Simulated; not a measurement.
Results of a calculation; reference values are marked as such.
Cn, 112 electrons, occupied as [Rn] 5f14 6d9 7s2 7p1 (a chosen configuration; the ground configuration is not known). Level of theory: scalar-relativistic Kohn-Sham, PBE, spin-polarised, spherical densities, finite nucleus; open shells are filled with parallel spins first (spin-orbit coupling, left out, can overturn this in heavy ions); Fermi nuclear charge, rms radius 6.07 fm (estimated from 0.836 A^(1/3) + 0.57 fm) (a radial shooting solver on a logarithmic mesh with Libxc functionals).

Normalised radial functions P(r) = r R(r), r in bohr:

```
   r/bohr * 6d up, o 7s down, + 7p up (the largest magnitude, 0.876, reaches the edge; | marks zero, & curves that meet)
  0.00102                             & o
 0.001197                             & o
 0.001416                             & o
 0.001661                             & o
 0.001965                             & o
 0.002306                             & o
 0.002728                             & o
 0.003201                             & o
 0.003787                             & o
  0.00448                             & o
 0.005257                             & o
 0.006219                             *+o
 0.007298                             *&
 0.008633                             *&
  0.01013                             &+
  0.01198                            o*+
  0.01406                            o|&
  0.01664                           o |*+
  0.01952                          o  |*+
  0.02309                          o  | &
   0.0271                          o  | +*
  0.03206                          o  |+ *
  0.03792                            o|+  *
   0.0445                             &    *
  0.05264                            +| o   *
  0.06178                           + |  o   *
  0.07308                           + |   o  *
  0.08576                           + |   o*
   0.1014                           + | o*
    0.119                            +&
   0.1408                         &   |+
   0.1653                      *o     | +
   0.1955                    *   o    |  +
   0.2313                     *     o |  +
   0.2714                         *   |+o
    0.321                           + |  *   o
   0.3767                         +   |       o*
   0.4457                         +   |    o       *
    0.523                          + o|            *
   0.6186                     o       |+     *
    0.726                 o          *|   +
   0.8588                 * o         |      +
    1.008         *               o   |      +
    1.192   *                         |   +o
    1.399  *                          +             o
    1.655    *                   +    |                    o
    1.958        *          +         |                      o
    2.297             * +             |                      o
    2.718             +    *          |                  o
    3.189            +         *      |             o
    3.773             +           *   |         o
    4.427               +           * |     o
    5.237                  +         *|  o
    6.146                    +        *o
     7.27                       +     &
    8.532                         +   &
    10.09                           + &
    11.84                            +&
    14.01                             &
```

6d up: eigenvalue -11.999 eV, 3 radial nodes at r = 0.118, 0.301, 0.708 bohr, <r> = 1.69 bohr, 90 % of the charge inside 2.56 bohr. 7s down: eigenvalue -11.471 eV, 6 radial nodes at r = 0.0101, 0.0446, 0.116, 0.251, 0.509, 1.09 bohr, <r> = 2.36 bohr, 90 % of the charge inside 3.45 bohr. 7p up: eigenvalue -2.423 eV, 5 radial nodes at r = 0.0453, 0.128, 0.285, 0.600, 1.40 bohr, <r> = 4.08 bohr, 90 % of the charge inside 6.34 bohr.

Run time: the calculation behind this took 0.5 s on one thread (processor not recorded).
